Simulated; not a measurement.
Method: B3LYP-D3(BJ)/def2-SVP // PBE-D3(BJ)/def2-SVP run with an electronic-structure code. Isolated molecules, 0 K electronic values unless said otherwise. One relaxed conformer stands for a flexible species; it need not be the lowest. B3LYP has the VWN-RPA correlation part, as in Gaussian.  In the def2 sets, heavy atoms carry core potentials.

Reference species: football cage [(HSn)11(methylSn)O14(OH)6]2+, five-coordinate site (charge +2, multiplicity 1).

```json
{
 "HOMO–LUMO gap": "5.49 eV",
 "HOMO": "-13.17 eV",
 "vertical electron affinity (Delta-SCF)": "6.55 eV"
}
```

Changed species: football cage [(HSn)11(isopropylSn)O14(OH)6]2+, five-coordinate site (Y = isopropyl; the reference has Y = methyl).

**Question.** Give the shifts of the HOMO–LUMO gap, HOMO and vertical electron affinity (Delta-SCF).

**Answer.** the HOMO–LUMO gap falls by 0.53 eV, to 4.96 eV; the HOMO increases by 0.61 eV, to -12.56 eV; the vertical electron affinity (Delta-SCF) decreases by 0.05 eV, to 6.50 eV.
